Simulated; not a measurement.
The same substitution along the group F, Cl, Br, I.

Isolated molecules relaxed with PBE0-D4/def2-TZVP; ΔE leaves out vibrations. CCSD(T)/CBS adds triple-zeta CCSD(T) − MP2 to the extrapolated MP2 energy (def2 sets, frozen cores). This one scheme is used for every species. DFT in def2-TZVPP. B3LYP here is the variant with VWN-RPA as its local correlation; programs differ in this. Elements past krypton have def2 core potentials. For Br, I outer-core shells are correlated without core-valence functions, which leaves a few kJ/mol of doubt a bond. Scalar relativity is left out up to krypton. One conformer a species, not always the lowest.

| reaction | HF/CBS(def2) (eV) | B3LYP-D4 (eV) | r2SCAN-D4 (eV) | B97M-V (eV) |
| --- | --- | --- | --- | --- |
| `OC(O)F` + `N#CO` → `N#COC(O)O` + H–F | 0.18 | 0.01 | 0.00 | 0.04 |
| `OC(O)Cl` + `N#CO` → `N#COC(O)O` + HCl | -0.29 | -0.24 | -0.28 | -0.29 |
| `OC(O)Br` + `N#CO` → `N#COC(O)O` + HBr | -0.34 | -0.22 | -0.27 | -0.30 |
| `OC(O)I` + `N#CO` → `N#COC(O)O` + HI | -0.41 | -0.21 | -0.27 | -0.32 |

Q: Give the CCSD(T)/CBS values in the same order. (Estimate.)

A: Computed: -0.04, -0.22, -0.20, -0.17 eV.

Largest T1 diagnostic: 0.014, for `N#CO`.

Wall times of runs on species here (2 to 9 atoms): PBE0-D4/def2-TZVPP single point (10 runs), 0.15 to 3.6 s each; PBE0-D4/def2-TZVP vibrational analysis (10 runs), 1.2 s to 2 min each. They ran on 2 to 4 threads of various AMD EPYC, Arm Neoverse and Intel Xeon processors (where recorded). Some hosts were shared, so the times are rough. The program was a development build.
